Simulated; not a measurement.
Gas-phase electronic energies from the program, PBE0-D4/def2-TZVP geometries. CBS: MP2 limit from def2 TZ/QZ plus the TZ coupled-cluster correction, frozen cores. This one scheme is used for every species. DFT in def2-TZVPP. One conformer a species, not always the lowest.

`BCBS` + `BO` → `BOB` + `CBS`  (ligand exchange at a B–C bond)

```
    level  ΔE (eV)
revPBE-D4    -0.82
CAM-B3LYP    -1.04
```

**Question.** What does CCSD(T)/CBS give? (Best estimate.)

**Answer.** Computed: -0.96 eV. The listed levels differ from it by 0.14, -0.08 eV.

Largest T1 diagnostic among the species: 0.014.

The D4 term adds +0.03 eV with B3LYP and +0.02 eV with PBE0; it sums over pairs of atoms, weighted by their polarisabilities, and B3LYP, whose exchange is more repulsive, gets the larger term. From PBE to PBE0 (25 % exact exchange), in def2-TZVPP and without D4, ΔE moves by −0.06 eV.

B3LYP here is the variant with VWN-RPA as its local correlation; programs differ in this.

CCSD(T)/CBS has its own doubt, a few kJ/mol and more with outer-core shells, so smaller differences from it don't rank the levels.

Wall times of runs on species here (5 to 10 atoms): revPBE-D4/def2-TZVPP single point (4 runs), 0.55 to 8.6 s each; PBE0-D4/def2-TZVP vibrational analysis (4 runs), 13 s to 5.5 min each. They ran on 2 to 4 threads of Intel Xeon Platinum 8259CL or Intel Xeon at 2.5 GHz (where recorded). Some hosts were shared with other jobs. The program was a development build.
